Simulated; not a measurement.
The iodine ion I4+, 49 electrons, occupied as [Kr] 4d10 5s2 5p1. Method: scalar-relativistic Kohn-Sham, PBE, spin-unpolarised, spherical densities, point nucleus; computed with a radial shooting solver on a logarithmic mesh with Libxc functionals.

Radial electron density D(r) = 4 pi r^2 rho(r):

| r (bohr) | D(r) (e/bohr) |
|---|---|
| 0.002911 | 11.45 |
| 0.003362 | 14.23 |
| 0.003852 | 17.35 |
| 0.004449 | 21.24 |
| 0.005097 | 25.48 |
| 0.005886 | 30.56 |
| 0.006744 | 35.86 |
| 0.007788 | 41.88 |
| 0.008923 | 47.75 |
| 0.01031 | 53.87 |
| 0.01181 | 59.20 |
| 0.01363 | 63.92 |
| 0.01562 | 67.10 |
| 0.01804 | 68.77 |
| 0.02067 | 68.62 |
| 0.02387 | 66.82 |
| 0.02735 | 64.15 |
| 0.03158 | 61.34 |
| 0.03618 | 59.92 |
| 0.04179 | 60.92 |
| 0.04788 | 64.87 |
| 0.05529 | 71.87 |
| 0.06335 | 79.63 |
| 0.07316 | 86.49 |
| 0.08382 | 89.16 |
| 0.0968 | 86.43 |
| 0.1109 | 79.32 |
| 0.1281 | 70.21 |
| 0.1467 | 64.20 |
| 0.1695 | 63.65 |
| 0.1942 | 68.14 |
| 0.2242 | 73.68 |
| 0.2569 | 74.13 |
| 0.2967 | 66.07 |
| 0.3399 | 52.04 |
| 0.3925 | 36.44 |
| 0.4497 | 26.78 |
| 0.5194 | 24.15 |
| 0.595 | 26.23 |
| 0.6872 | 28.24 |
| 0.7873 | 26.79 |
| 0.9093 | 21.71 |
| 1.042 | 15.66 |
| 1.203 | 10.12 |
| 1.378 | 6.577 |
| 1.592 | 4.332 |
| 1.824 | 3.004 |
| 2.106 | 1.950 |
| 2.413 | 1.154 |
| 2.787 | 0.5558 |
| 3.193 | 0.2288 |
| 3.687 | 0.06994 |
| 4.224 | 0.01748 |
| 4.879 | 0.002924 |
| 5.589 | 0.0003854 |

D(r) has 4 maxima, at r = 0.0191, 0.0845, 0.243, 0.698 bohr, and minima at 0.0371, 0.159, 0.511 bohr, inside which lie 1.98, 11.14, 28.98 electrons.

The calculation behind this took 0.1 s of wall time on one thread (processor not recorded).
